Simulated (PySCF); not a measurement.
C3H3BF2, SMILES C#CB(F)CF. Heavy atoms are numbered as in [CH:1]#[C:2][B:3]([F:4])[CH2:5][F:6]. Hydrogens are named by the atom that carries them.

The structure is a stationary point at B3LYP-D3(BJ)/def2-SVP. The structure was generated by enumeration, and PubChem lists no compound with its InChIKey, so it may never have been made. One conformer was computed; it need not be the lowest.

All values below come from PBE/def2-TZVP run with PySCF.

ESP charges are fitted to the potential on shells at 1.4 to 2.0 van der Waals radii. Atomic charges (e), one atom of each kind:

```tsv
atom	IAO	ESP fit	meta-Löwdin	Mulliken
C1 (CH)	-0.15	-0.32	-0.12	-0.22
C2	-0.15	-0.14	-0.12	0.02
B3	0.48	0.56	0.38	0.19
F4	-0.28	-0.28	-0.25	-0.19
C5 (CH2)	-0.14	-0.17	-0.05	-0.01
F6	-0.31	-0.19	-0.30	-0.21
H on C1	0.21	0.31	0.18	0.18
H on C5	0.16	0.11	0.14	0.12
```

Give the Mayer and Wiberg (Löwdin basis) orders of the bonds. (Estimate from the structure and the level; the computed values follow.)


```csv
bond,Mayer,Wiberg
C1–C2,2.74,2.84
C2–B3,1.13,1.24
B3–F4,1.26,2.07
B3–C5,1.03,1.22
C5–F6,1.02,1.66
```
